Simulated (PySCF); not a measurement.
Acetate, SMILES CC(=O)[O-] (C₂H₃O₂ (anion, charge -1)) (CAM-B3LYP/def2-SVP optimised geometry):

```
7

C      0.364    -0.126     0.000
C     -0.220    -0.895    -1.236
O      0.617    -1.391    -2.012
O     -1.465    -0.913    -1.290
H     -0.007     0.913     0.000
H      1.465    -0.126     0.000
H     -0.005    -0.589     0.931
```

Method: CAM-B3LYP/def2-TZVPD (PySCF 2.14.0).

Problem. What are the frontier orbital energies?

Solution. HOMO-2 -3.18 eV, HOMO-1 -2.80 eV, HOMO -2.77 eV, LUMO 4.62 eV, LUMO+1 5.32 eV.

On the same geometry PySCF with PBE/def2-TZVPD gives HOMO-2 -0.43 eV, HOMO-1 0.14 eV, HOMO 0.34 eV, LUMO 3.63 eV, LUMO+1 4.51 eV.

Meta-Löwdin charges at CAM-B3LYP/def2-TZVPD: C1 -0.40, C2 0.51, O3 -0.68, O4 -0.69, H5 0.09, H6 0.08, H7 0.09.
